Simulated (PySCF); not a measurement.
Isomers of C3H10O2Si3, mass 161.999 u with the commonest isotopes. Level of theory: PBE0/pcSseg-1 in PySCF (dipole) on a GFN2-xTB geometry, gas phase. One conformer each, none proved a minimum here; rigid rotors.

Question: Order these by rotational constant C, smallest first.
A. `[O:1]=[CH:2][SiH2:3][C:4]([SiH3:5])([SiH3:6])[CH:7]=[O:8]` with O1–C2–Si3–C4 -118°, C2–Si3–C4–Si5 -68°, Si3–C4–C7–O8 120°
B. `[O:1]=[CH:2][SiH2:3][O:4]/[C:5]([SiH3:6])=[CH:7]\[SiH3:8]` with O1–C2–Si3–O4 179°, C2–Si3–O4–C5 -179°, Si3–O4–C5–Si6 12°
C. `[CH2:1]=[C:2]1[CH2:3][SiH2:4][O:5][SiH2:6][Si@H:7]1[OH:8]` with Si6–Si7–O8–H 173°, C1–C2–C3–Si4 -104°, C2–C3–Si4–O5 -53°, C3–Si4–O5–Si6 6°, Si4–O5–Si6–Si7 15°
D. `[CH3:1][O:2][C:3]1=[CH:4][O:5][SiH2:6][SiH2:7][SiH2:8]1` with C1–O2–C3–C4 0°, C3–C4–O5–Si6 52°, C4–O5–Si6–Si7 -47°, O5–Si6–Si7–Si8 5°, Si6–Si7–Si8–C3 19°
E. `[SiH3:1][O:2][C@@:3]1([SiH3:4])[CH:5]=[CH:6][O:7][SiH2:8]1` with Si1–O2–C3–Si4 -156°
F. `[CH:1]#[C:2][CH2:3][SiH2:4][O:5][SiH2:6][O:7][SiH3:8]` with C2–C3–Si4–O5 180°, C3–Si4–O5–Si6 -53°, Si4–O5–Si6–O7 -5°, O5–Si6–O7–Si8 2°

Answer: B (486.5 MHz), F (505.5 MHz), D (624.1 MHz), A (739.6 MHz), C (774.0 MHz), E (819.2 MHz).

Question: Order these by rotational constant B, smallest first.
A. `[CH:1]#[C:2][CH2:3][SiH2:4][O:5][SiH2:6][O:7][SiH3:8]` with C2–C3–Si4–O5 180°, C3–Si4–O5–Si6 -53°, Si4–O5–Si6–O7 -5°, O5–Si6–O7–Si8 2°
B. `[O:1]=[CH:2][SiH2:3][C:4]([SiH3:5])([SiH3:6])[CH:7]=[O:8]` with O1–C2–Si3–C4 -118°, C2–Si3–C4–Si5 -68°, Si3–C4–C7–O8 120°
C. `[CH3:1][O:2][C:3]1=[CH:4][O:5][SiH2:6][SiH2:7][SiH2:8]1` with C1–O2–C3–C4 0°, C3–C4–O5–Si6 52°, C4–O5–Si6–Si7 -47°, O5–Si6–Si7–Si8 5°, Si6–Si7–Si8–C3 19°
D. `[CH2:1]=[C:2]1[CH2:3][SiH2:4][O:5][SiH2:6][Si@H:7]1[OH:8]` with Si6–Si7–O8–H 173°, C1–C2–C3–Si4 -104°, C2–C3–Si4–O5 -53°, C3–Si4–O5–Si6 6°, Si4–O5–Si6–Si7 15°
E. `[O:1]=[CH:2][SiH2:3][O:4]/[C:5]([SiH3:6])=[CH:7]\[SiH3:8]` with O1–C2–Si3–O4 179°, C2–Si3–O4–C5 -179°, Si3–O4–C5–Si6 12°
F. `[SiH3:1][O:2][C@@:3]1([SiH3:4])[CH:5]=[CH:6][O:7][SiH2:8]1` with Si1–O2–C3–Si4 -156°

Answer: A (658.8 MHz), E (765.0 MHz), B (799.1 MHz), C (862.5 MHz), F (1112 MHz), D (1205 MHz).

Question: Order these by radius of gyration √(Σ m r²/M), smallest first.
A. `[CH3:1][O:2][C:3]1=[CH:4][O:5][SiH2:6][SiH2:7][SiH2:8]1` with C1–O2–C3–C4 0°, C3–C4–O5–Si6 52°, C4–O5–Si6–Si7 -47°, O5–Si6–Si7–Si8 5°, Si6–Si7–Si8–C3 19°
B. `[CH:1]#[C:2][CH2:3][SiH2:4][O:5][SiH2:6][O:7][SiH3:8]` with C2–C3–Si4–O5 180°, C3–Si4–O5–Si6 -53°, Si4–O5–Si6–O7 -5°, O5–Si6–O7–Si8 2°
C. `[CH2:1]=[C:2]1[CH2:3][SiH2:4][O:5][SiH2:6][Si@H:7]1[OH:8]` with Si6–Si7–O8–H 173°, C1–C2–C3–Si4 -104°, C2–C3–Si4–O5 -53°, C3–Si4–O5–Si6 6°, Si4–O5–Si6–Si7 15°
D. `[O:1]=[CH:2][SiH2:3][C:4]([SiH3:5])([SiH3:6])[CH:7]=[O:8]` with O1–C2–Si3–C4 -118°, C2–Si3–C4–Si5 -68°, Si3–C4–C7–O8 120°

Answer: C (2.098 Å), D (2.242 Å), A (2.268 Å), B (2.526 Å).

| SMILES | point group | Ia (u·Å²) | Ib (u·Å²) | Ic (u·Å²) | κ | μa (D) | μb (D) | μc (D) |
| --- | --- | --- | --- | --- | --- | --- | --- | --- |
| C=C1C[SiH2]O[SiH2][Si@H]1O | C1 | 353.33 | 419.35 | 652.92 | 0.31 | 1.39 | 1.84 | 0.40 |
| C#CC[SiH2]O[SiH2]O[SiH3] | C1 | 300.13 | 767.11 | 999.77 | -0.74 | 0.23 | 0.50 | 0.03 |
| [SiH3]O[C@@]1([SiH3])C=CO[SiH2]1 | C1 | 368.73 | 454.57 | 616.95 | 0.06 | 0.31 | 0.24 | 0.32 |
| O=C[SiH2]O/C([SiH3])=C\[SiH3] | C1 | 397.93 | 660.61 | 1038.72 | -0.29 | 2.65 | 1.26 | 0.06 |
| COC1=CO[SiH2][SiH2][SiH2]1 | C1 | 270.71 | 585.93 | 809.74 | -0.62 | 0.41 | 0.51 | 0.77 |
| O=C[SiH2]C([SiH3])([SiH3])C=O | C1 | 312.38 | 632.45 | 683.28 | -0.86 | 0.11 | 0.32 | 0.28 |

Time and hardware: 6 timed runs behind this (PBE0/pcSseg-1 NMR shielding; inputs of 18 atoms) took 73 to 87 s of wall time each (median 74 s), on one thread of Arm Neoverse N1. The hosts were shared with other jobs.
